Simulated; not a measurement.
All-electron atom: Am2+ in [Rn] 5f7. Method: non-relativistic Kohn-Sham, LDA (Slater exchange, Perdew-Wang correlation), spin-polarised, spherical densities, point nucleus; open shells are filled with parallel spins first (spin-orbit coupling, left out, can overturn this in heavy ions); relativity is left out, which matters for an element this heavy; computed with a radial shooting solver on a logarithmic mesh with Libxc functionals.

Local quantities along the radius. ELF = 1/(1 + alpha^2) is the electron localisation function; alpha = (tau - tau_W)/tau_unif compares the Pauli kinetic energy density with that of the uniform gas (summed over spins); r v_xc is r times the local exchange-correlation potential of spin up (hartree bohr).

r (bohr)    ELF    alpha    r v_xc
0.001111  0.999  0.02694  -0.08716
0.001494  0.999  0.02971   -0.1144
0.002009  0.999  0.03390   -0.1489
0.002701  0.998  0.04050   -0.1916
0.003632  0.997  0.05146   -0.2430
0.004883  0.995  0.07100   -0.3021
0.006564  0.988   0.1091   -0.3659
0.008826  0.965   0.1918   -0.4287
0.01187   0.869   0.3878   -0.4833
0.01595   0.592   0.8301   -0.5271
0.02145   0.348    1.370   -0.5763
0.02884   0.420    1.176   -0.6661
0.03877   0.656   0.7235   -0.7926
0.05213   0.679   0.6876   -0.8967
0.07008   0.446    1.114   -0.9541
0.09422   0.446    1.115    -1.058
0.1267    0.666   0.7089    -1.206
0.1703    0.480    1.041    -1.236
0.229     0.394    1.241    -1.306
0.3079    0.713   0.6350    -1.484
0.4139    0.512   0.9771    -1.381
0.5565    0.308    1.499    -1.292
0.7482    0.701   0.6535    -1.452
1.006     0.485    1.030    -1.399
1.352     0.401    1.223    -1.291
1.818     0.632   0.7628    -1.191
2.445     0.535   0.9322   -0.9493
3.287     0.138    2.502   -0.6109
4.419     0.005    14.51   -0.3013
5.941     0.000    209.8   -0.1029

On this mesh the ELF has minima near r = 0.025, 0.081, 0.20, 0.48, 1.2 bohr, which separate the shells, and maxima near 0.045 (0.70), 0.13 (0.67), 0.31 (0.71), 0.75 (0.70), 2.1 (0.64).

Cost: the run behind this took 0.32 s on one thread (processor not recorded).
